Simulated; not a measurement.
PBE against PBE0 for Al(OEt)3. Each level is taken at its own relaxed geometries (where no basis is named, def2-SVP; DFT functionals carry a dispersion term only where D3 is named).

The structure compared is the lowest at PBE0 among those that both levels reach and that pass the checks made (modes over 15 cm⁻¹, clear bonding, no singlet with degenerate open orbitals and, where defined, T1 under 0.022 for singlets or 0.03 for open shells and <S²> within 0.1 of the pure value). Its geometry at PBE0:

```xyz
25

Al     0.0667    -0.2245     0.0385
O     -1.3741    -0.5105     0.8783
C     -2.6823    -0.8709     0.5493
C     -3.3123     0.0785    -0.4514
H     -2.7113    -1.9020     0.1464
H     -3.2812    -0.8841     1.4780
H     -2.7439     0.0791    -1.3957
H     -4.3497    -0.2136    -0.6776
H     -3.3256     1.1059    -0.0541
O      0.1478    -0.5120    -1.6272
C      1.0960    -0.3314    -2.6363
C      1.5383     1.1133    -2.7654
H      1.9813    -0.9720    -2.4572
H      0.6545    -0.6724    -3.5903
H      2.0126     1.4581    -1.8323
H      2.2660     1.2346    -3.5831
H      0.6754     1.7645    -2.9768
O      1.4271     0.3507     0.8633
C      1.7672     0.6321     2.1879
C      1.5747    -0.5601     3.1052
H      2.8245     0.9533     2.2125
H      1.1743     1.4870     2.5672
H      2.1843    -1.4121     2.7650
H      1.8719    -0.3184     4.1377
H      0.5181    -0.8729     3.1182
```
Charge 0, spin multiplicity 1.

```json
[
 {"quantity": "mean C–C bond of the singlet (Å)", "PBE": "1.526", "r2SCAN": "1.519", "PBE0": "1.516", "PBE − PBE0": "+0.009"},
 {"quantity": "mean C–H bond of the singlet (Å)", "PBE": "1.112", "r2SCAN": "1.104", "PBE0": "1.103", "PBE − PBE0": "+0.009"},
 {"quantity": "mean O–Al bond of the singlet (Å)", "PBE": "1.711", "r2SCAN": "1.695", "PBE0": "1.692", "PBE − PBE0": "+0.019"},
 {"quantity": "mean O–C bond of the singlet (Å)", "PBE": "1.412", "r2SCAN": "1.406", "PBE0": "1.396", "PBE − PBE0": "+0.016"},
 {"quantity": "highest mode of the singlet (cm⁻¹)", "PBE": "3059", "r2SCAN": "3128", "PBE0": "3152", "PBE − PBE0": "-92"},
 {"quantity": "harmonic zero-point energy of the singlet (kcal/mol)", "PBE": "129.12", "r2SCAN": "132.66", "PBE0": "133.61", "PBE − PBE0": "-4.49"}
]
```

Singlets are unrestricted at PBE, r2SCAN, PBE0. Only some starts were tried; other isomers or loose complexes may lie lower. Multiplicity 3 is left out (a mode under 15 cm⁻¹ at PBE). Multiplicity 5 is left out (unconverged or unlike at the two levels, or too high above the lowest end found). Modes are matched by rank, not by symmetry. 

PBE0 is itself an approximate functional, so these are differences between two approximations. Differences are taken before rounding.
Bonds are judged by distance (1.2 times the sum of covalent radii, 1.32 for bridging hydrogen, 1.5 where pieces are held stiffly; atoms across a flat four-ring of two O, N, S or halogen bridges, and doubly bridged s-block atoms, are not joined).
